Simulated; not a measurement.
Calculated with an electronic-structure code (gas phase, PBE0-D4/def2-TZVP geometries, no zero-point term in ΔE). CCSD(T)/CBS is the MP2 limit (def2-TZVPP, def2-QZVPP) plus CCSD(T) − MP2 in def2-TZVPP, frozen cores. Functionals use def2-TZVPP. Each species was taken in one conformer, which may not be the lowest. Close contacts that the SMILES don't draw, and that count in the energies: O···B 1.68 Å in `BCO`.

Reaction (formal exchange of groups at a B–C bond): `NBC1C=C1` + `BCO` → `BCBN` + `OC1C=C1`

| level | ΔE (kcal/mol) |
| --- | --- |
| LDA (SPW92) | -9.5 |
| r2SCAN0-D4 | -12.9 |
| r2SCAN | -12.0 |
| r2SCANh | -12.4 |
| LC-ωPBE | -11.7 |
| MP2/def2-TZVPP | -10.5 |
| CCSD(T)/def2-TZVPP | -10.8 |
| HF/CBS(def2) | -17.9 |

Task: What does CCSD(T)/CBS give? (An estimate is asked.)

Result: Computed: -11.6 kcal/mol. The listed levels differ from it by 2.1, -1.3, -0.4, -0.8, -0.1, 1.1, 0.8, -6.3 kcal/mol.

Largest T1 diagnostic among the species: 0.012.

From r2SCAN to r2SCAN0 (25 % exact exchange), in def2-TZVPP and without D4, ΔE moves by −0.8 kcal/mol. At CCSD(T), def2-SVP lies +0.7 kcal/mol from the extrapolated value and def2-TZVPP +0.8 kcal/mol. In def2-TZVPP, CCSD(T) changes the Hartree–Fock value by +6.9 kcal/mol (the triples alone add +1.1 kcal/mol) and MP2 changes it by +7.1 kcal/mol.

CCSD(T)/CBS has its own doubt, a few kJ/mol and more with outer-core shells, so smaller differences from it don't rank the levels.

Wall times of runs on species here (8 to 11 atoms): PBE0-D4/def2-TZVPP single point (4 runs), 1.6 to 3.8 s each; CCSD(T)/def2-SVP single point (4 runs), 1.1 to 6.5 s each; PBE0-D4/def2-TZVP relaxation (4 runs), 16 to 85 s each; PBE0-D4/def2-TZVP vibrational analysis (4 runs), 49 s to 3.5 min each. They ran on 2 threads of various Arm Neoverse and Intel Xeon processors. The hosts were shared, and the program was a development build.
